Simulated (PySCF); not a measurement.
## Trend along the sixth-period p block: MMg molecules

CCSD(T) with double-zeta basis sets in PySCF, for the lowest determinant that a PBE0 search found; no spin–orbit coupling. De refers to high-spin ground-configuration atoms.

```
 M     basis  reference, frozen orbitals  state (unpaired electrons)  Re (Å)  ωe (cm⁻¹)  De (eV)
Tl  def2-SVP                     ROHF, 5               doublet (π ↑)   3.116        121     0.26
Pb  def2-SVP                     ROHF, 5              triplet (π ↑↑)   2.881        192     0.63
Bi  def2-SVP                     ROHF, 5         quartet (σ ↑, π ↑↑)   3.075        137     0.16
At  def2-SVP                      UHF, 5               doublet (σ ↑)   2.719        284     1.75
```

(1) By what factor does the harmonic wavenumber vary along the series?

The state changes along the series, so neighbouring rows are not always alike in their bonding.

Correlated steps freeze 5 core orbitals. UHF and ROHF references stand side by side, which adds small steps between rows. Weak bonds: MgBi, MgTl. Basis-set superposition, not corrected here, can be much of De in a small basis, most of all at correlated wavefunction levels. Spin–orbit coupling is left out, which matters for elements this heavy, above all for dissociation energies. States were picked by a PBE0 search and need not be the measured ground states.

Results:

(1) At CCSD(T) it runs from 121 cm⁻¹ (MgTl) to 284 cm⁻¹ (MgAt), a factor of 2.35.
